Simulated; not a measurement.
Consider the substitution at a C–C bond: `CC(C)O[SiH2]Cl` + `NC(O)(F)F` → `COC(N)(F)F` + `CCO[SiH2]Cl`.

Calculated with an electronic-structure code (gas phase, PBE0-D4/def2-TZVP geometries, no zero-point term in ΔE). CCSD(T)/CBS adds triple-zeta CCSD(T) − MP2 to the extrapolated MP2 energy (def2 sets, frozen cores). DFT in def2-TZVPP. One conformer a species, not always the lowest.

```tsv
level	ΔE (kcal/mol)
ωB97M-V	14.2
MP2/def2-QZVPP	15.8
```

Question: What does CCSD(T)/CBS give? (Best estimate.)

Answer: The calculation gave: +14.6 kcal/mol. The listed levels differ from it by -0.4, 1.2 kcal/mol.

Largest T1 diagnostic among the species: 0.011.

The D4 term adds +1.3 kcal/mol with B3LYP and +0.7 kcal/mol with PBE0; it sums over pairs of atoms, weighted by their polarisabilities, and B3LYP, whose exchange is more repulsive, gets the larger term. In def2-TZVPP, CCSD(T) changes the Hartree–Fock value by +3.1 kcal/mol (the triples alone add +0.3 kcal/mol) and MP2 changes it by +4.5 kcal/mol.

B3LYP here is the variant with VWN-RPA as its local correlation; programs differ in this.

CCSD(T)/CBS has its own doubt, a few kJ/mol and more with outer-core shells, so smaller differences from it don't rank the levels.

Wall-clock times of runs on species here: PBE0-D4/def2-TZVP vibrational analysis (2 runs), 1.8 to 5.1 min each. They ran on 2 to 4 threads of Arm Neoverse N1 or Arm Neoverse V1. Shared hosts; development build.
